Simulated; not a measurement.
Reaction (formal exchange of groups at the Si–C bond): `F[SiH2][CH2][AlH2]` + `BC[SiH3]` → `F[SiH2]BC[SiH3]` + `[CH3][AlH2]`

Calculated with an electronic-structure code (gas phase, PBE0-D4/def2-TZVP geometries, no zero-point term in ΔE). CCSD(T)/CBS is the MP2 limit (def2-TZVPP, def2-QZVPP) plus CCSD(T) − MP2 in def2-TZVPP, frozen cores. This one scheme is used for every species. DFT in def2-TZVPP. One conformer a species, not always the lowest.

CCSD(T)/CBS gives +43.2 kJ/mol.

Q: Another level gave +35.4 kJ/mol. Which?
A. CCSD/def2-TZVPP
B. PBE0-D4/def2-TZVPP
C. SCS-MP2/def2-TZVPP
D. PBE/def2-TZVPP

A: B. PBE0-D4 35.4, CCSD/def2-TZVPP 43.4, PBE 31.0, SCS-MP2/def2-TZVPP 48.5 kJ/mol.

Largest T1 diagnostic among the species: 0.012.

From PBE to PBE0 (25 % exact exchange), in def2-TZVPP and without D4, ΔE moves by +5.5 kJ/mol.

CCSD(T)/CBS has its own doubt, a few kJ/mol and more with outer-core shells, so smaller differences from it don't rank the levels.

Wall-clock times of runs on species here (7 to 13 atoms): PBE0-D4/def2-TZVPP single point (4 runs), 1.2 to 4.3 s each on 2 to 4 threads; CCSD(T)/def2-QZVPP single point, 6.2 min on 2 threads. The processor was Arm Neoverse V1 (where recorded). Some hosts were shared, and the program was a development build.
